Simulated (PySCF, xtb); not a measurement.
Si(F)2(Me)2 (C2H6F2Si), SMILES C[Si](C)(F)F.

xtb with GFN2-xTB at its own geometry gives an orbital gap of 7.21 eV and a dipole moment of 2.96 D.

The structure is a stationary point at B3LYP-D3(BJ)/def2-SVP.

What does PBE/def2-TZVP (PySCF) give? (The exact figures need the calculation; the answer reports its results.)

gap 7.69 eV (levels -7.61 and 0.08 eV), dipole 2.43 D.
